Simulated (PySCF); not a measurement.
## Calculated NMR parameters of C[C@@H]1[C@H](N)C[C@H]1F

| Item | Value |
| --- | --- |
| Formula | C5H10FN |
| SMILES | C[C@@H]1[C@H](N)C[C@H]1F |
| InChI | InChI=1S/C5H10FN/c1-3-4(6)2-5(3)7/h3-5H,2,7H2,1H3/t3-,4+,5+/m0/s1 |
| Point group of the computed structure | C1 |
| Degrees of unsaturation | 1 |
| Carbon signals | 5 |
| Proton signals | 7 |

Numbering as in the mapped SMILES `[CH3:1][C@@H:2]1[C@H:3]([NH2:4])[CH2:5][C@H:6]1[F:7]`. Hydrogens are named by the atom that carries them. Ha(C5) is cis to C1 on the ring; Hb(C5) is trans to C1 on the ring.

Method: σ from GIAO-PBE0/pcSseg-1, GFN2-xTB structure, in PySCF 2.14 (relativity neglected, no solvent model, averaged over atoms made equivalent by symmetry, fast rotation or ring inversion, one conformer).

Scale: ¹H, ¹³C against TMS; CFCl3 for ¹⁹F; ¹⁵N against NH3 (reference shieldings calculated alike).

```tsv
carbon	δC, type	δH (multiplicity)	HMBC from (2–3 bonds)	span of the C tensor (ppm)
C1	14.2, CH3	1.15 (d)	H(C6), H(C3), H(C2)	25
C2	45.2, CH	2.78 (m)	H(C6), H(C3), Hb(C5), Ha(C5), H(C1)	40
C3	45.3, CH	3.32 (m)	H(C6), H(C2), Hb(C5), Ha(C5), H(C1)	42
C5	44.6, CH2	Ha(C5) 1.78 (m); Hb(C5) 2.56 (m)	H(C6), H(C3), H(C2)	55
C6	95.6, CH	4.76 (m)	H(C3), H(C2), Hb(C5), Ha(C5), H(C1)	82
```

Other nuclei:
| atoms | nucleus | environment | δ (ppm) | σ (ppm) |
| --- | --- | --- | --- | --- |
| H(N4) | ¹H | hydrogen on an amine nitrogen | 0.60 | 31.12 |
| F7 | ¹⁹F | fluorine on an sp3 carbon | -194.1 | 365.0 |
| N4 | ¹⁵N | amine nitrogen | 49.9 | 217.8 |

1. Carbon types of the structure: 3 × CH, 1 × CH2, 1 × CH3, leaving 2 H on heteroatoms.
2. δC 95.6: sp3 CH bonded to F; deshielded by the electronegative neighbour.
3. δC 45.3: sp3 CH bonded to N; pulled downfield by the heteroatom.
4. δC 44.6: sp3 CH2 in a ring; a saturated carbon with 2 carbon neighbours and no heteroatom attached.
5. δC 14.2: methyl carbon; saturated and bonded to C and H only.
6. δH 3.32: hydrogen on an sp3 CH bonded to N; its carbon carries N, an electronegative neighbour.

OH/NH shifts are gas-phase values; hydrogen bonding in solution moves them, usually downfield. Splittings by ¹⁹F in the carbon and heteronuclear signals aren't shown, as no couplings were computed. Shifts are as computed. Against solution values, carbons near 30 ppm lie about +3 ppm off and those near 130 ppm about +5 ppm. Of 1211 compounds with measured shifts, 218 miss one by over three times the rms of a fit or turn the order of signals round; such compounds aren't used in these exercises. Unscaled 19F shifts against computed CFCl3 carry errors that often reach 10 to 50 ppm. Experimental scales use liquid or dissolved standards, which lie at an offset from isolated NH3 (liquid NH3: subtract about 20 ppm). Multiplicities follow the n + 1 count of equivalent neighbours, as no J values were calculated; m marks all less simple cases, F and P coupling included.

Timing: the PBE0/pcSseg-1 NMR shielding run behind this (17 atoms in its input) took 36 s of wall time on one thread (processor not recorded).
